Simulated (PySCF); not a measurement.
Ga2(mu-OMe)2(F)4 (C2H6F4Ga2O2), SMILES [F][Ga]([F])[O]C.[Ga]([F])([O]C)[F] (of the two monomers; the molecule is their bridged dimer), neutral, multiplicity 1.

The structure is a stationary point at B3LYP-D3(BJ)/def2-SVP. The isomer is the one that the SMILES or the coordinates give; other isomers of the formula were not compared. Other conformers were not sampled.

The numbers are results of TDA-LC-ωPBE/def2-SVP (PySCF), not measurements.

Vertical excitations. Gas-phase values at a fixed geometry. State labels are in the subgroup C2h.

Estimate the UV-visible absorptions. (Estimate from the structure and the level; the computed values follow.)


| state | symmetry | energy (eV) | λ (nm) | f | main pairs |
|---|---|---|---|---|---|
| S1 | Ag | 8.06 | 154 | 0.000 | HOMO−1→LUMO 84 % |
| S2 | Bu | 8.11 | 153 | 0.012 | HOMO→LUMO 81 % |
| S3 | Bg | 8.51 | 146 | 0.000 | HOMO−2→LUMO 83 % |
| S4 | Bg | 8.77 | 141 | 0.000 | HOMO−4→LUMO 62 %, HOMO−5→LUMO+1 25 % |
| S5 | Au | 8.79 | 141 | 0.052 | HOMO−3→LUMO 35 %, HOMO−6→LUMO 32 %, HOMO−7→LUMO+1 22 % |
| S6 | Ag | 8.83 | 140 | 0.000 | HOMO−7→LUMO 64 %, HOMO−6→LUMO+1 26 % |
| T1 | Bu | 7.54 | 164 | 0 | HOMO→LUMO 78 % |
| T2 | Ag | 7.57 | 164 | 0 | HOMO−1→LUMO 77 % |
Triplets are in the Tamm–Dancoff approximation.
